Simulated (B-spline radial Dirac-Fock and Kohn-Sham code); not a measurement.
# The Kβ1 (K-M3) line from At to U

Level of theory: Dirac-Fock ΔSCF + Breit + QED; a B-spline atomic structure program. Free neutral atoms. The model has no electron correlation.

The screening constant σ is defined by E = 0.8889·Ry·(Z − σ)², the hydrogen-like form of Moseley's law.

| Z | element | computed (eV) | tabulated (eV) | √E | σ |
| --- | --- | --- | --- | --- | --- |
| 85 | At | 92303.1 | 92315.0 | 303.81 | -2.36 |
| 86 | Rn | 94854.8 | 94868.0 | 307.99 | -2.56 |
| 87 | Fr | 97460.7 | 97474.0 | 312.19 | -2.77 |
| 88 | Ra | ? | ? | ? | ? |
| 89 | Ac | 102829.1 | 102841.0 | 320.67 | -3.21 |
| 90 | Th | 105588.7 | 105604.0 | 324.94 | -3.44 |
| 91 | Pa | 108412.9 | 108422.0 | 329.26 | -3.68 |
| 92 | U | 111282.0 | 111298.0 | 333.59 | -3.92 |

Question: Estimate the missing row, Ra.

Answer: Computed 100117.2 eV, tabulated 100130.0 eV, √E = 316.41, σ = -2.99.

Tabulated energies: xraylib 4.2 line table, elements in their standard states.
